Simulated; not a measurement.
Bk XLVIII, configuration [Kr] 4d10 4f4.

Calculated with a radial shooting solver on a logarithmic mesh with Libxc functionals: non-relativistic Kohn-Sham, LDA (Slater exchange, Perdew-Wang correlation), spin-unpolarised, spherical densities, point nucleus; relativity is left out, which matters for an element this heavy.

Energy parts (eV):
| part | energy |
|---|---|
| total | -753276.24 |
| kinetic | 753143.47 |
| electron-nucleus | -1675485.70 |
| Hartree | 179289.71 |
| exchange-correlation | -10223.72 |

Orbitals (lengths in bohr, moments of r in powers of bohr; <r^-3> diverges for s and p1/2):
1s: occ. 2; eigenvalue (eV) -114163.2
2s: occ. 2; eigenvalue (eV) -21740.02
2p: occ. 6; eigenvalue (eV) -21141.34; <r^-3> 33190
3s: occ. 2; eigenvalue (eV) -7080.080
3p: occ. 6; eigenvalue (eV) -6788.994; <r^-3> 7730
3d: occ. 10; eigenvalue (eV) -6246.518; <r^-3> 1411
4s: occ. 2; eigenvalue (eV) -3130.582
4p: occ. 6; eigenvalue (eV) -2994.046; <r^-3> 2382
4d: occ. 10; eigenvalue (eV) -2744.108; <r^-3> 416.2
4f: occ. 4; eigenvalue (eV) -2417.482; <r^-3> 117.1

The highest occupied level is 4f at -2417.5 eV. For comparison, the ionisation energy in NIST's Atomic Spectra Database is 2410 eV (theoretical). In exact Kohn-Sham theory the highest level is minus the ionisation energy, but local and semilocal functionals leave it too shallow, through self-interaction and a potential that decays too fast; potentials with the right tail come closer. Summed over all electrons, <r^2> = 2.785 bohr^2, which gives a Langevin (diamagnetic) susceptibility term of -2.21 x 10^-6 cm^3/mol.

Beside tabulated values, note that spin-unpolarised runs miss the spin-polarisation part of the exchange energy of open shells.

Run time: the calculation behind this took 0.1 s of wall time on one thread (processor not recorded).
